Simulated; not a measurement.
Program: an electronic-structure code. Geometries: PBE0-D4/def2-TZVP. ΔE: electronic, gas phase. CCSD(T)/CBS adds triple-zeta CCSD(T) − MP2 to the extrapolated MP2 energy (def2 sets, frozen cores). This one scheme is used for every species. Functionals use def2-TZVPP. One conformer a species, not always the lowest.

`N=C(Cl)BN` + H–F → `NBF` + `N=CCl`  (ligand exchange at a B–C bond)

`N=C(Cl)BN`:

Z-matrix (Å, degrees):
```
C
Cl 1 1.804
B 1 1.581 2 115.3
N 1 1.250 2 121.1 3 180.0
N 3 1.377 1 120.1 2 0.1
H 3 1.191 1 118.3 2 -179.9
H 4 1.019 1 114.2 2 -0.0
H 5 1.009 3 122.2 1 -0.0
H 5 1.005 3 123.1 1 180.0
```

H–F:

Cartesian coordinates in Å:
```
F 0.233 0.041 -0.394
H -0.233 -0.041 0.394
```

`NBF`:

```xyz
6

N    -0.526   -0.318    0.391
B     0.448    0.324   -0.364
F     1.655   -0.240   -0.489
H    -1.447    0.062    0.515
H    -0.368   -1.196    0.855
H     0.238    1.368   -0.908
```

`N=CCl`:

Cartesian coordinates in Å:
```
N 0.507 -0.853 -0.012
C -0.059 0.259 0.021
Cl 0.831 1.701 0.364
H -0.165 -1.588 -0.227
H -1.114 0.481 -0.147
```

(1) Is it downhill or uphill in electronic energy at CCSD(T)/CBS, and by how much? (Best estimate.)

(2) What do these levels give: BLYP-D4, BLYP, r2SCAN, LC-ωPBE, MP2/def2-TZVPP, HF/CBS(def2)? (Best estimate.)

Largest T1 diagnostic among the species: 0.014.

## Answers

(1) Computed: Downhill: ΔE = -1.00 eV.

(2) The program gave: BLYP-D4 -1.02, BLYP -1.15, r2SCAN -1.08, LC-ωPBE -1.17, MP2/def2-TZVPP -1.02, HF/CBS(def2) -1.41 eV.

The D4 term adds +0.10 eV with B3LYP and +0.06 eV with PBE0; it sums over pairs of atoms, weighted by their polarisabilities, and B3LYP, whose exchange is more repulsive, gets the larger term. In def2-TZVPP, CCSD(T) changes the Hartree–Fock value by +0.35 eV (the triples alone add +0.06 eV) and MP2 changes it by +0.38 eV.

B3LYP here is the variant with VWN-RPA as its local correlation; programs differ in this.

Wall-clock times of runs on species here (2 to 9 atoms): BLYP-D4/def2-TZVPP single point (4 runs), 0.15 to 3.2 s each; PBE0-D4/def2-TZVPP single point (4 runs), 0.15 to 4.6 s each; LC-wPBE/def2-TZVPP single point (2 runs), 1.2 to 4.5 s each; CCSD(T)/def2-TZVPP single point (4 runs), 0.25 s to 2.9 min each; PBE0-D4/def2-TZVP relaxation (4 runs), 0.76 to 46 s each; PBE0-D4/def2-TZVP vibrational analysis (4 runs), 1.2 s to 3.2 min each. They ran on 2 threads of Arm Neoverse V1 (where recorded). Some hosts were shared, so the times are rough. The program was a development build.
